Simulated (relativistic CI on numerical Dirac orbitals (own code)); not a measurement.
## What each ingredient does to the levels of Th84+

Base calculation: Dirac-Coulomb-Breit CI, orbitals from a KLI potential per configuration, QED by a radiative potential, unscaled Slater integrals.

Configurations in the expansion (outside the closed core 1s2): 2s²2p², 2s2p³, 2p⁴, 2s²2p3s, 2p³3s, 2s²2p3p, 2p³3p, 2s²2p3d, 2p³3d, 2s2p²3s, 2s2p²3p, 2s2p²3d, 2s²2p4s, 2s²2p4p, 2s²2p4d, 2s²2p4f, 2s²3s², 2s²3s3p, 2s²3s3d, 2s²2p5s, 2s²3p², 2s²2p5p, 2s2p²4s, 2s²2p5d, 2s²2p5f, 2s²2p5g, 2s²3p3d, 2s2p²4p, 2s2p²4d, 2s2p²4f, 2s2p3s², 2s²3d², 2s2p3s3p, 2s2p3s3d, 2s2p3p², 2s2p3p3d. Levels of other configurations are missing.

Variants: (1) QED terms removed; (2) only the first 3 configurations. Shifts of the energy above 2s²2p² ³P0, in eV, for the lowest level and the first level of each name with at least 55 % of one term (blank where a level changes its place among those of its configuration and J or its character, or is not in the variant):

| Level | Base | Δ(1) | Δ(2) |
| --- | --- | --- | --- |
| 2s²2p² ³P0 | 0.0 | 0.0 | 0.0 |
| 2s²2p² ³P1 | 3581.9 | -0.9 | -0.8 |
| 2s²2p² ¹D2 | 3599.0 | -0.9 | -0.8 |
| 2s²2p² ³P2 | 7226.6 | -1.3 | -1.2 |
| 2s²2p² ¹S0 | 7311.4 | -1.3 | -1.5 |
| 2s2p³ ³D°3 | 7603.8 | +34.1 | -1.5 |
| 2s2p³ ³P°0 | 7698.0 | +34.2 | -1.5 |
| 2s2p³ ¹D°2 | 7733.1 | +34.2 | -0.9 |
| 2s2p³ ³P°1 | 7739.5 | +34.2 | -1.3 |
| 2p⁴ ³P2 | 8184.1 | +69.7 | -0.8 |
| 2p⁴ ¹S0 | 8271.3 | +69.7 | -0.7 |
| 2p⁴ ³P1 | 11795.6 | +69.4 | -1.3 |
| 2p⁴ ¹D2 | 11812.9 | +69.4 | -1.0 |
| 2p⁴ ³P0 | 15484.7 | +68.6 | -1.2 |

At this charge energies of transitions that change n are usually good to better than 1 %, and those within a shell (Δn = 0) to a few per cent.

Ionisation energy from the two ground configurations alone: base 29406.8 eV; QED terms removed 29414.2 eV. The NIST ASD value (theoretical) is 29410 eV.

LS names give the leading component of a level, which can be under half, so a name can repeat, a term be missing and a line seem to break the LS rules.

Time and hardware: 3 timed runs behind this took 0.07 to 4 s of wall time each, on one thread (processor not recorded).
